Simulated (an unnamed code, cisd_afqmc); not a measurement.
System: H₂SiO, charge 0, singlet. H2SiO (SMILES O=[SiH2]).
B3LYP-D3(BJ)/def2-TZVP minimum from the unnamed code:
```xyz
4

Si     0.0729    -0.4313    -0.0029
O     -0.1804     1.0669     0.0071
H     -0.9986    -1.4531    -0.0255
H      1.4209    -1.0442     0.0090
```
Charge 0, spin multiplicity 1.

Atomisation energy term by term, kcal/mol (programs: unnamed code, cisd_afqmc). Radicals and triplets start from unrestricted determinants; spin-orbit coupling is neglected. Correlated methods leave the cores frozen. Rows without X2C or -DK are non-relativistic. AFQMC/CISD: phaseless, guided by CISD from CCSD amplitudes; bars are statistical, one sigma. Outlying blocks are dropped, and bars are widened where a walk drifts. Over all cases where full CI ran beside it in this data, AFQMC minus full CI had a median of +0.1 mEh and passed +0.4 mEh in a tenth of the cases. CBS(X,Y): correlation extrapolated as X^-3, Hartree-Fock from the larger set (Q,5: extrapolated as (X+1)exp(-9√X)). A bracket is a step between two methods taken in the basis named. '+ core + X2C': CCSD(T) terms for core correlation (cc-pwCVTZ, 1s frozen past Ne) and scalar relativity (cc-pVTZ-DK). For partners of very few electrons the exact lower level stands in for a higher one. The T1 diagnostic of H2OSi (O=[SiH2], singlet) reaches 0.025 in the sets run.

```json
[
 {"term": "Hartree-Fock", "basis": "CBS(cc-pV(Q+d)Z,cc-pV(5+d)Z)", "kcal/mol": "202.18"},
 {"term": "CCSD correlation", "basis": "CBS(cc-pV(Q+d)Z,cc-pV(5+d)Z)", "kcal/mol": "95.68"},
 {"term": "(T)", "basis": "CBS(cc-pV(Q+d)Z,cc-pV(5+d)Z)", "kcal/mol": "7.34"},
 {"term": "CCSDT(Q) - CCSD(T)", "basis": "cc-pV(Q+d)Z", "kcal/mol": "0.26"},
 {"term": "CCSDTQ - CCSDT(Q)", "basis": "cc-pV(D+d)Z", "kcal/mol": "-0.18"},
 {"term": "core correlation", "basis": "cc-pwCVTZ", "kcal/mol": "0.17"},
 {"term": "scalar relativity", "basis": "X2C, cc-pVTZ-DK", "kcal/mol": "-0.77"},
 {"term": "minus zero-point energy", "basis": "B3LYP-D3(BJ)/def2-TZVP, harmonic", "kcal/mol": "-11.57"},
 {"term": "sum: D0", "basis": "", "kcal/mol": "293.1"}
]
```

The step beyond CCSD(T) by other levels: CCSDTQ in cc-pV(D+d)Z 0.72; AFQMC/CISD in cc-pV(D+d)Z 0.66 ± 0.27; CCSDT(Q) in cc-pV(D+d)Z 0.90; CCSDT(Q) in cc-pV(T+d)Z 0.32 kcal/mol.
